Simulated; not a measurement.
SiHMe2Cl (C2H7ClSi). Total charge 0; singlet. Geometry r2SCAN-D4/def2-SVP.

Cartesian coordinates in Å:
```
Si 0.115 -0.039 -0.677
H 1.285 -0.472 -1.497
C 0.555 1.444 0.368
H 0.880 2.289 -0.258
H 1.376 1.197 1.063
H -0.312 1.772 0.963
C -0.529 -1.458 0.352
H -0.816 -2.311 -0.282
H -1.415 -1.148 0.930
H 0.243 -1.801 1.061
Cl -1.382 0.528 -2.022
```

B3LYP takes the VWN-RPA correlation.

**Question.** Estimate the orbital energies around the gap (eV) with HF/STO-3G, PBE-D4/def2-TZVP, PBE-D4/def2-TZVPD, B3LYP-D4/6-31G, PBE0-D4/def2-TZVP.

**Answer.** 
| orbital | HF/STO-3G | PBE-D4/def2-TZVP | PBE-D4/def2-TZVPD | B3LYP-D4/6-31G | PBE0-D4/def2-TZVP |
| --- | --- | --- | --- | --- | --- |
| HOMO−9 | -17.47 | -12.26 | -12.30 | -14.01 | -14.01 |
| HOMO−8 | -15.00 | -10.47 | -10.50 | -11.91 | -12.04 |
| HOMO−7 | -14.82 | -10.32 | -10.34 | -11.71 | -11.88 |
| HOMO−6 | -14.41 | -9.93 | -9.95 | -11.31 | -11.46 |
| HOMO−5 | -14.32 | -9.83 | -9.85 | -11.18 | -11.35 |
| HOMO−4 | -12.02 | -8.79 | -8.84 | -9.83 | -10.17 |
| HOMO−3 | -11.72 | -8.40 | -8.44 | -9.71 | -9.84 |
| HOMO−2 | -11.17 | -8.28 | -8.32 | -9.56 | -9.71 |
| HOMO−1 | -9.79 | -7.18 | -7.23 | -8.18 | -8.54 |
| HOMO | -9.74 | -7.17 | -7.21 | -8.15 | -8.51 |
| LUMO | 9.51 | -0.04 | -0.43 | 0.62 | 0.88 |
| LUMO+1 | 12.93 | 0.34 | -0.29 | 1.77 | 1.15 |
| LUMO+2 | 13.79 | 0.46 | 0.01 | 1.82 | 1.26 |
| LUMO+3 | 14.31 | 1.23 | 0.36 | 2.92 | 2.11 |
| LUMO+4 | 18.62 | 1.54 | 0.84 | 3.29 | 2.39 |
| LUMO+5 | 19.13 | 1.83 | 1.14 | 3.69 | 2.74 |

Timing: 5 timed runs behind this (inputs of 11 atoms) needed 0.1 to 1.8 s of wall time each (median 1.4 s), on 4 threads of Arm Neoverse V2. For example: B3LYP-D4/6-31G single point, 0.6 s; PBE-D4/def2-TZVP single point, 1.4 s; PBE0-D4/def2-TZVP single point, 1.6 s; PBE-D4/def2-TZVPD single point, 1.8 s. Each time covers all that its run computed. The hosts were shared with other jobs. The program was a development build.
